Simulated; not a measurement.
Relaxation of [ZnH]+ (multiplicity 3). Method: CAM-B3LYP/def2-TZVP, unrestricted.

Input:
```yaml
crystal:
  periodic: [false, false, false]
  atoms:
    - { symbol: Zn, position_ang: [0.499, 0.1399, -0.5215] }
    - { symbol: H, position_ang: [-0.499, -0.1399, 0.5215] }
basis:
  gaussian: { orbitals: def2-TZVP }
hamiltonian:
  xc: cam_b3lyp
total_charge: 1
magnetization:
  spin_polarized: true
  initial_magnetization: 2
relax:
  f_tol: 0.004
  max_steps: 150
  escape_saddle: false
```

Output:

```
[...]
integrals: 0.01 GiB planned
489 factors; integrals over basis functions are off by at most 4.1e-4 eV
integrals: 0.05 GiB planned
123 factors; integrals over basis functions are off by at most 1.2e-5 eV
mean field: 0.20 GiB planned
mean field evaluation 1: about -48425.1899 eV, gradient 1.0e1 eV
mean field evaluation 2: about -48425.0988 eV, gradient 1.7e1 eV
mean field evaluation 4: about -48425.4518 eV, gradient 4.6e-1 eV
mean field evaluation 8: about -48425.4728 eV, gradient 7.4e-3 eV
mean field -48425.47281781 eV, -1779.6033020901 hartree, gradient 4.7e-5 eV, S^2 2.001934; 0 other end points of the search recorded, 0 dependent functions left out
the calculation of the forces begins
reference -48425.47290311 eV, -1779.6033052248 hartree; 16, 14 occupied and 38, 40 virtual orbitals, 489 factors
relax step   1: F+E_penalty+E_count = -48425.47281781 eV  Δ(F+E_penalty+E_count) = +0.000e0 eV  max|allowed force component| = 3.276e0 eV/Å  Δτ_max = 0.0000 Å  (25 SCF iters, accepted)
these checks for a lower state are left out or cut short: starts, cluster_reference, orbital_swaps, neighbouring_geometries, increment
integrals: 0.01 GiB planned
489 factors; integrals over basis functions are off by at most 9.8e-4 eV
integrals: 0.05 GiB planned
123 factors; integrals over basis functions are off by at most 1.2e-5 eV
mean field: 0.20 GiB planned
mean field evaluation 16: about -48426.0244 eV, gradient 3.7e0 eV
mean field -48426.12000728 eV, -1779.6270858645 hartree, gradient 2.5e-5 eV, S^2 2.001496; 0 other end points of the search recorded, 0 dependent functions left out
the calculation of the forces begins
reference -48426.12009268 eV, -1779.6270890028 hartree; 16, 14 occupied and 38, 40 virtual orbitals, 489 factors
relax step   2: F+E_penalty+E_count = -48426.12000728 eV  Δ(F+E_penalty+E_count) = -6.472e-1 eV  max|allowed force component| = 2.020e0 eV/Å  Δτ_max = 0.0888 Å  (29 SCF iters, accepted)
these checks for a lower state are left out or cut short: starts, cluster_reference, orbital_swaps, neighbouring_geometries, increment
integrals: 0.01 GiB planned
489 factors; integrals over basis functions are off by at most 1.5e-3 eV
integrals: 0.05 GiB planned
123 factors; integrals over basis functions are off by at most 1.2e-5 eV
mean field: 0.20 GiB planned
mean field -48426.81701703 eV, -1779.6527005005 hartree, gradient 2.4e-5 eV, S^2 2.000673; 0 other end points of the search recorded, 0 dependent functions left out
the calculation of the forces begins
reference -48426.81711014 eV, -1779.6527039220 hartree; 16, 14 occupied and 38, 40 virtual orbitals, 489 factors
relax step   3: F+E_penalty+E_count = -48426.81701703 eV  Δ(F+E_penalty+E_count) = -6.970e-1 eV  max|allowed force component| = 7.218e-1 eV/Å  Δτ_max = 0.1950 Å  (30 SCF iters, accepted)
these checks for a lower state are left out or cut short: starts, cluster_reference, orbital_swaps, neighbouring_geometries, increment
integrals: 0.01 GiB planned
489 factors; integrals over basis functions are off by at most 6.9e-4 eV
integrals: 0.05 GiB planned
123 factors; integrals over basis functions are off by at most 1.2e-5 eV
mean field: 0.20 GiB planned
mean field evaluation 32: about -48426.9774 eV, gradient 2.9e0 eV
mean field -48427.05975196 eV, -1779.6616208445 hartree, gradient 2.5e-5 eV, S^2 2.000395; 0 other end points of the search recorded, 0 dependent functions left out
the calculation of the forces begins
reference -48427.05984908 eV, -1779.6616244135 hartree; 16, 14 occupied and 38, 40 virtual orbitals, 489 factors
relax step   4: F+E_penalty+E_count = -48427.05975196 eV  Δ(F+E_penalty+E_count) = -2.427e-1 eV  max|allowed force component| = 2.218e-1 eV/Å  Δτ_max = 0.2000 Å  (28 SCF iters, accepted)
these checks for a lower state are left out or cut short: starts, cluster_reference, orbital_swaps, neighbouring_geometries, increment
integrals: 0.01 GiB planned
489 factors; integrals over basis functions are off by at most 4.4e-4 eV
integrals: 0.05 GiB planned
123 factors; integrals over basis functions are off by at most 1.2e-5 eV
mean field: 0.20 GiB planned
mean field -48427.12714218 eV, -1779.6640973895 hartree, gradient 7.5e-5 eV, S^2 2.000329; 0 other end points of the search recorded, 0 dependent functions left out
the calculation of the forces begins
reference -48427.12724335 eV, -1779.6641011075 hartree; 16, 14 occupied and 38, 40 virtual orbitals, 489 factors
relax step   5: F+E_penalty+E_count = -48427.12714218 eV  Δ(F+E_penalty+E_count) = -6.739e-2 eV  max|allowed force component| = 4.967e-2 eV/Å  Δτ_max = 0.2000 Å  (25 SCF iters, accepted)
these checks for a lower state are left out or cut short: starts, cluster_reference, orbital_swaps, neighbouring_geometries, increment
integrals: 0.01 GiB planned
489 factors; integrals over basis functions are off by at most 3.2e-4 eV
integrals: 0.05 GiB planned
123 factors; integrals over basis functions are off by at most 1.2e-5 eV
mean field: 0.20 GiB planned
mean field -48427.13794376 eV, -1779.6644943402 hartree, gradient 5.3e-5 eV, S^2 2.000315; 0 other end points of the search recorded, 0 dependent functions left out
the calculation of the forces begins
reference -48427.13804663 eV, -1779.6644981207 hartree; 16, 14 occupied and 38, 40 virtual orbitals, 489 factors
relax step   6: F+E_penalty+E_count = -48427.13794376 eV  Δ(F+E_penalty+E_count) = -1.080e-2 eV  max|allowed force component| = 3.535e-4 eV/Å  Δτ_max = 0.2000 Å  (25 SCF iters, accepted)
integrals: 0.01 GiB planned
489 factors; integrals over basis functions are off by at most 3.2e-4 eV
integrals: 0.05 GiB planned
123 factors; integrals over basis functions are off by at most 1.2e-5 eV
mean field: 0.20 GiB planned
mean field evaluation 64: about -48427.1379 eV, gradient 4.3e-5 eV
mean field -48427.13794376 eV, -1779.6644943402 hartree, gradient 5.3e-5 eV, S^2 2.000315; 1 other end points of the search recorded, 0 dependent functions left out
the calculation of the forces begins
reference -48427.13804663 eV, -1779.6644981207 hartree; 16, 14 occupied and 38, 40 virtual orbitals, 489 factors
Total energy: -48427.13804663 eV, -1779.6644981207 hartree
Atom 0 at     1.098846     0.308073    -1.148393 Å, force    -0.000338    -0.000095     0.000353 eV/Å
Atom 1 at    -1.098846    -0.308073     1.148393 Å, force     0.000338     0.000095    -0.000353 eV/Å
Dipole moment:     0.002883     0.000808    -0.003013 e Å
```

Vibrations at the relaxed geometry, end of the output:

```
reference -48427.13804513 eV, -1779.6644980653 hartree; 16, 14 occupied and 38, 40 virtual orbitals, 485 factors
these checks for a lower state are left out or cut short: stability, starts, cluster_reference, orbital_swaps, neighbouring_geometries, increment
integrals: 0.01 GiB planned
485 factors; integrals over basis functions are off by at most 3.2e-4 eV
integrals: 0.05 GiB planned
123 factors; integrals over basis functions are off by at most 1.2e-5 eV
mean field: 0.20 GiB planned
mean field -48427.13794475 eV, -1779.6644943764 hartree, gradient 9.8e-6 eV, S^2 2.000315; 0 other end points of the search recorded, 0 dependent functions left out
the calculation of the forces begins
reference -48427.13804762 eV, -1779.6644981567 hartree; 16, 14 occupied and 38, 40 virtual orbitals, 485 factors
Total energy: -48427.13804662 eV, -1779.6644981202 hartree
Atom 0 at     1.098846     0.308073    -1.148393 Å, force    -0.000339    -0.000095     0.000354 eV/Å
Atom 1 at    -1.098846    -0.308073     1.148393 Å, force     0.000339     0.000095    -0.000354 eV/Å
Dipole moment:     0.002883     0.000808    -0.003013 e Å
Vibrations: 147.56 cm⁻¹, zero-point energy 0.009147 eV
```

Outcome: it ends as a complex of Zn + H (closest contact Zn1···H2 3.2 Å, total charge +1); minimum. Which piece holds the charge and spin is not read from the run. At this level the state lies 55.3 kcal/mol above the end found at multiplicity 1. <S²> = 2.00. Bonds are judged by distance (1.2 times the sum of covalent radii, 1.32 for bridging hydrogen, 1.5 where pieces are held stiffly; atoms across a flat four-ring of two O, N, S or halogen bridges, and doubly bridged s-block atoms, are not joined). Atom labels in these lines count from 1, the log counts from 0.
